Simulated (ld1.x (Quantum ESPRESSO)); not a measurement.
Cutoff test, antimony, TM

* Element: antimony (Sb)
* Generator: ld1.x (Quantum ESPRESSO) 7.5
* Type: norm-conserving Troullier–Martins (Kleinman–Bylander form)
* Functional: PBE
* Relativity: scalar-relativistic
* Frozen core: [Ar] 3d10
* Valence charge: 23
* Reference configuration: 4s2 4p6 4d10 5s2 5p3
* Partial waves: 4p (bound): rc 0.95 bohr; 4d (bound): rc 1.20 bohr; 4s (bound): rc 1.00 bohr
* Local potential: the s channel
* Core correction: none

Occupied shells without a wave of their own: 5p, 5s. They enter only through the test configuration that unscreens the potential.

The pseudo-atom Hamiltonian at the reference potential is diagonalised in spherical Bessel functions j_l(qr) that vanish at 20 bohr, with q² up to the cutoff. All-electron valence levels (Ry): 4p -7.4812, 5p -0.3548, 4d -2.4628, 4s -10.9391, 5s -0.9430.

How do the lowest levels (Ry) of each channel move with the cutoff, and are there ghosts?

| cutoff (Ry) | p #1 | p #2 | p #3 | d #1 | d #2 | s #1 | s #2 | f #1 | f #2 | Σ f·Δε (mRy) |
| --- | --- | --- | --- | --- | --- | --- | --- | --- | --- | --- |
| 8 | -3.5124 | -0.0857 | 0.0517 | -0.0819 | 0.0667 | -9.2580 | -0.6557 | 0.1093 | 0.2296 | 52506.4 |
| 15 | -5.9126 | -0.2109 | 0.0341 | -0.5155 | 0.0582 | -9.8008 | -0.8458 | 0.1093 | 0.2296 | 31927.6 |
| 25 | -7.0936 | -0.3145 | 0.0259 | -1.2829 | 0.0545 | -9.9074 | -0.8683 | 0.1093 | 0.2296 | 16599.8 |
| 35 | -7.3073 | -0.3514 | 0.0234 | -1.8633 | 0.0528 | -10.3051 | -0.8951 | 0.1093 | 0.2295 | 8552.9 |
| 50 | -7.3198 | -0.3568 | 0.0231 | -2.2946 | 0.0516 | -10.7647 | -0.9566 | 0.1093 | 0.2295 | 3106.4 |
| 70 | -7.3914 | -0.3592 | 0.0229 | -2.4345 | 0.0512 | -10.8803 | -0.9851 | 0.1093 | 0.2295 | 983.2 |
| 100 | -7.4695 | -0.3659 | 0.0225 | -2.4619 | 0.0511 | -10.8905 | -0.9880 | 0.1093 | 0.2295 | 194.3 |
| 140 | -7.4763 | -0.3676 | 0.0224 | -2.4626 | 0.0511 | -10.9297 | -0.9912 | 0.1093 | 0.2295 | 56.1 |
| 180 | -7.4787 | -0.3676 | 0.0224 | -2.4628 | 0.0511 | -10.9369 | -0.9929 | 0.1093 | 0.2295 | 22.3 |
| 260 | -7.4812 | -0.3679 | 0.0224 | -2.4628 | 0.0511 | -10.9386 | -0.9930 | 0.1093 | 0.2295 | 2.2 |
| 400 | -7.4814 | -0.3679 | 0.0224 | -2.4628 | 0.0511 | -10.9392 | -0.9931 | 0.1093 | 0.2295 | 0.0 |

Result: no extra level below or beside the all-electron valence levels (p, d, s, f tested); 10 mRy is reached at 230 Ry and 1 mRy at 300 Ry.

The potential misses its own reference levels by up to 0.7 eV. Its largest configuration-test error is -2512 meV.

Time and hardware: the run behind this took 2.2 s of wall time on one thread (processor not recorded).
